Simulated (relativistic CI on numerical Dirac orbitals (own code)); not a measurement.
Inner-shell lines of Pb56+

Computed by Dirac-Coulomb-Breit CI, KLI orbitals optimised for each configuration, QED by a radiative potential, valence Slater integrals scaled by 0.85 (own radial code, finite nucleus).

CI space (outside the closed core 1s2 2s2 3s2 3p6): 2p6.3d8, 2p5.3d9, 2p5.3d8.4s, 2p5.3d8.4d. Levels of other configurations are missing.

The table holds the strongest lines. The upper levels have an inner-shell vacancy. Auger decay, open to those above the ionisation limit, is not computed, and radiative decays to configurations outside the model are missing too. Absolute energies can be off by a few tenths of a per cent, and at this charge the scaling can make term splittings too narrow, so close lines can change order. LS names give the leading component, which can be well under half, for lower levels too. Brackets number the levels in order of energy.

| E (eV) | Upper | Lower | A (s⁻¹) | gA (s⁻¹) |
| --- | --- | --- | --- | --- |
| 10736.3 | 2p5.3d9 1D°_2 [11] | 2p6.3d8 1D_2 [2] | 1.93e+15 | 9.64e+15 |
| 10737.1 | 2p5.3d9 3F°_4 [10] | 2p6.3d8 3F_4 [1] | 8.54e+14 | 7.68e+15 |
| 10746.0 | 2p5.3d9 3F°_3 [15] | 2p6.3d8 1G_4 [6] | 2.14e+15 | 1.50e+16 |
| 10752.7 | 2p5.3d9 3P°_1 [16] | 2p6.3d8 3P_2 [5] | 1.80e+15 | 5.40e+15 |
| 10753.2 | 2p5.3d9 3D°_2 [14] | 2p6.3d8 3F_3 [4] | 1.86e+15 | 9.31e+15 |
| 10756.5 | 2p5.3d9 3D°_3 [12] | 2p6.3d8 3F_4 [1] | 3.06e+15 | 2.14e+16 |
| 10759.8 | 2p5.3d9 1P°_1 [13] | 2p6.3d8 1D_2 [2] | 1.54e+15 | 4.61e+15 |
| 12808.5 | 2p5.3d9 3P°_2 [26] | 2p6.3d8 3P_1 [7] | 9.22e+14 | 4.61e+15 |
| 12811.8 | 2p5.3d9 3F°_3 [27] | 2p6.3d8 1G_4 [6] | 1.99e+15 | 1.39e+16 |
| 12814.1 | 2p5.3d9 3P°_2 [26] | 2p6.3d8 3P_2 [5] | 1.19e+15 | 5.93e+15 |
| 12814.2 | 2p5.3d9 3F°_2 [42] | 2p6.3d8 3F_2 [8] | 1.53e+15 | 7.66e+15 |
| 12823.9 | 2p5.3d9 3P°_2 [26] | 2p6.3d8 3F_3 [4] | 9.56e+14 | 4.78e+15 |
| 12825.9 | 2p5.3d9 3F°_3 [27] | 2p6.3d8 3F_3 [4] | 8.41e+14 | 5.89e+15 |
| 12831.5 | 2p5.3d9 3D°_1 [55] | 2p6.3d8 3F_2 [8] | 2.55e+15 | 7.65e+15 |
| 13434.4 | 2p5.3d8.4d 3F°_4 [132] | 2p6.3d8 3F_4 [1] | 4.31e+14 | 3.88e+15 |
| 13440.3 | 2p5.3d8.4d 3D°_3 [135] | 2p6.3d8 3F_4 [1] | 5.22e+14 | 3.65e+15 |
| 13448.3 | 2p5.3d8.4d 1F°_3 [270] | 2p6.3d8 1G_4 [6] | 5.77e+14 | 4.04e+15 |
| 13452.1 | 2p5.3d8.4d 1H°_5 [274] | 2p6.3d8 1G_4 [6] | 4.44e+14 | 4.88e+15 |
| 13453.8 | 2p5.3d8.4d 1G°_4 [275] | 2p6.3d8 1G_4 [6] | 6.51e+14 | 5.86e+15 |
| 13454.2 | 2p5.3d8.4d 3D°_3 [153] | 2p6.3d8 1D_2 [2] | 6.41e+14 | 4.49e+15 |
| 13455.4 | 2p5.3d8.4d 3D°_3 [273] | 2p6.3d8 3P_2 [5] | 5.46e+14 | 3.82e+15 |
| 13457.4 | 2p5.3d8.4d 3D°_1 [325] | 2p6.3d8 3F_2 [8] | 1.14e+15 | 3.43e+15 |
| 13457.9 | 2p5.3d8.4d 3G°_5 [145] | 2p6.3d8 3F_4 [1] | 4.68e+14 | 5.15e+15 |
| 13458.2 | 2p5.3d8.4d 3F°_2 [326] | 2p6.3d8 3F_2 [8] | 1.06e+15 | 5.28e+15 |
| 13458.5 | 2p5.3d8.4d 3G°_3 [327] | 2p6.3d8 3F_2 [8] | 9.77e+14 | 6.84e+15 |
| 13458.9 | 2p5.3d8.4d 3F°_3 [264] | 2p6.3d8 3F_3 [4] | 4.86e+14 | 3.40e+15 |
| 13462.7 | 2p5.3d8.4d 3H°_5 [284] | 2p6.3d8 1G_4 [6] | 3.96e+14 | 4.35e+15 |
| 15581.4 | 2p5.3d8.4d 3G°_4 [411] | 2p6.3d8 3F_3 [4] | 4.26e+14 | 3.84e+15 |
| 15583.8 | 2p5.3d8.4d 3D°_3 [369] | 2p6.3d8 3F_4 [1] | 6.04e+14 | 4.23e+15 |
| 15585.4 | 2p5.3d8.4d 3G°_5 [370] | 2p6.3d8 3F_4 [1] | 5.36e+14 | 5.90e+15 |
| 15585.8 | 2p5.3d8.4d 3D°_3 [378] | 2p6.3d8 1D_2 [2] | 6.57e+14 | 4.60e+15 |
| 15585.9 | 2p5.3d8.4d 3F°_4 [371] | 2p6.3d8 3F_4 [1] | 6.12e+14 | 5.51e+15 |
| 15590.8 | 2p5.3d8.4d 3I°_5 [429] | 2p6.3d8 1G_4 [6] | 4.97e+14 | 5.47e+15 |
| 15597.0 | 2p5.3d8.4d 3G°_4 [432] | 2p6.3d8 1G_4 [6] | 4.00e+14 | 3.60e+15 |
| 15598.6 | 2p5.3d8.4d 3G°_3 [481] | 2p6.3d8 3F_2 [8] | 4.95e+14 | 3.46e+15 |

The calculation behind this took 1.7 s of wall time on one thread (processor not recorded).
